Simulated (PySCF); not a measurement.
Molecule: `C=COCCCC`, C6H12O.

Geometry:
```json
{"atom": "C1", "x (Å)": "4.358", "y (Å)": "0.337", "z (Å)": "-0.241"}
{"atom": "C2", "x (Å)": "3.714", "y (Å)": "-0.611", "z (Å)": "0.451"}
{"atom": "O3", "x (Å)": "2.394", "y (Å)": "-0.747", "z (Å)": "0.641"}
{"atom": "C4", "x (Å)": "1.545", "y (Å)": "0.212", "z (Å)": "0.057"}
{"atom": "C5", "x (Å)": "0.115", "y (Å)": "-0.128", "z (Å)": "0.409"}
{"atom": "C6", "x (Å)": "-0.889", "y (Å)": "0.852", "z (Å)": "-0.182"}
{"atom": "C7", "x (Å)": "-2.329", "y (Å)": "0.517", "z (Å)": "0.169"}
{"atom": "H8", "x (Å)": "3.852", "y (Å)": "1.153", "z (Å)": "-0.759"}
{"atom": "H9", "x (Å)": "5.446", "y (Å)": "0.299", "z (Å)": "-0.294"}
{"atom": "H10", "x (Å)": "4.255", "y (Å)": "-1.416", "z (Å)": "0.958"}
{"atom": "H11", "x (Å)": "1.688", "y (Å)": "0.220", "z (Å)": "-1.041"}
{"atom": "H12", "x (Å)": "1.810", "y (Å)": "1.222", "z (Å)": "0.424"}
{"atom": "H13", "x (Å)": "-0.102", "y (Å)": "-1.151", "z (Å)": "0.058"}
{"atom": "H14", "x (Å)": "0.019", "y (Å)": "-0.152", "z (Å)": "1.508"}
{"atom": "H15", "x (Å)": "-0.652", "y (Å)": "1.873", "z (Å)": "0.166"}
{"atom": "H16", "x (Å)": "-0.772", "y (Å)": "0.877", "z (Å)": "-1.280"}
{"atom": "H17", "x (Å)": "-3.032", "y (Å)": "1.239", "z (Å)": "-0.272"}
{"atom": "H18", "x (Å)": "-2.606", "y (Å)": "-0.485", "z (Å)": "-0.197"}
{"atom": "H19", "x (Å)": "-2.485", "y (Å)": "0.523", "z (Å)": "1.259"}
```

Geometry PBE0-D3(BJ)/def2-SVP throughout; GIAO in PySCF 2.14, gas phase, one conformer, non-relativistic; equivalent atoms averaged; basis pcSseg-1.

For orientation, HF gives these absolute shieldings σ: C1 102.3, C4 129.7, C5 159.7, C6 171.7, C7 174.8, H10 25.07, H8 27.55, H13/H14 30.21, H15/H16 30.75 ppm.

A run gave: C1 97.4, C4 116.7, C5 150.2, C6 163.0, C7 168.1, H10 24.64, H8 27.22, H13/H14 29.70, H15/H16 30.15 ppm (absolute shieldings σ).

Which functional was used in that run?
A. PBE0
B. BLYP
C. WP04
D. OPBE
E. KT2

Results:

A. C1 tells them apart best: PBE0 gives 97.4, WP04 gives 84.3, BLYP gives 91.6, KT2 gives 104.6, OPBE gives 103.8 ppm.

Wall time of the runs with 19 atoms in the input: HF/pcSseg-1 NMR shielding, 10 s; WP04/pcSseg-1 NMR shielding, 18 s; PBE0/pcSseg-1 NMR shielding, 27 s; BLYP/pcSseg-1 NMR shielding, 34 s; KT2/pcSseg-1 NMR shielding, 34 s; OPBE/pcSseg-1 NMR shielding, 36 s. They ran on one thread (processor not recorded). Each time covers all that its run computed.
